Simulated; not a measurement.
Reactions of C₂H₇NOSi (`C[SiH2]C(=N)O`).

Calculated with an electronic-structure code (gas phase, PBE0-D4/def2-TZVP geometries, no zero-point term in ΔE). CBS: MP2 limit from def2 TZ/QZ plus the TZ coupled-cluster correction, frozen cores. This one scheme is used for every species, atoms too. For atomizations the MP2-based limit and the directly extrapolated one differ by several kJ/mol either way, and by 10 to 25 for some Ge, Se and Sn compounds, so smaller differences from it don't rank the levels. Open shells (•) are unrestricted, without spin–orbit coupling. Spin–orbit coupling would lower the free atoms: a little for C, O, Si. Bonds to Ga, Ge are less sure, by a few kJ/mol each and by 10 to 20 or more in all where they break to atoms, as the def2 sets lack core-valence functions. Scalar relativity is left out up to krypton. One conformer a species, not always the lowest.

**Question.** Order these by ΔE at CCSD(T)/CBS, lowest first. (Best estimate.)
A. `C[SiH2]C(=N)O` + `C=[CH][GaH][F]` → `C=[CH][Ga]([CH3])[F]` + `N=C(O)[SiH3]`
B. `C[SiH2]C(=N)O` → 2 C• + 7 H• + N• + O• + Si•
C. `C[SiH2]C(=N)O` + BH₃ → `B[SiH2]C(=N)O` + CH₄
D. `C[SiH2]C(=N)O` + `OC(F)F` → `C[SiH2]OC(F)F` + `N=CO`
E. `C[SiH2]C(=N)O` + `O[SiH2]OCS` → `C[SiH2]O[SiH2]O` + `N=C(O)CS`
F. `C[SiH2]C(=N)O` → `N=CO` + `C[SiH]`
G. `C[SiH2]C(=N)O` + `OB(O)S[SiH3]` → `C[SiH2]SB(O)O` + `N=C(O)[SiH3]`
H. `C[SiH2]C(=N)O` + `OC[O][GeH3]` → `C[SiH2][O][GeH3]` + `N=C(O)CO`

**Answer.** E (-1.88 eV), H (-1.58 eV), D (-0.96 eV), G (-0.15 eV), A (+0.02 eV), C (+0.30 eV), F (+2.36 eV), B (+46.39 eV).

Largest T1 diagnostic: 0.014, for `N=C(O)[SiH3]`.

Wall-clock times of runs on species here (4 to 13 atoms): PBE0-D4/def2-TZVP relaxation (19 runs), 0.85 to 91 s each on 2 to 4 threads, plus one NVIDIA H100 GPU for one of the runs; PBE0-D4/def2-TZVP vibrational analysis (12 runs), 1.7 s to 2.9 min each on 2 to 4 threads. They ran on various AMD EPYC, Arm Neoverse and Intel Xeon processors (where recorded). Some hosts and some GPUs were shared with other jobs. The program was a development build.
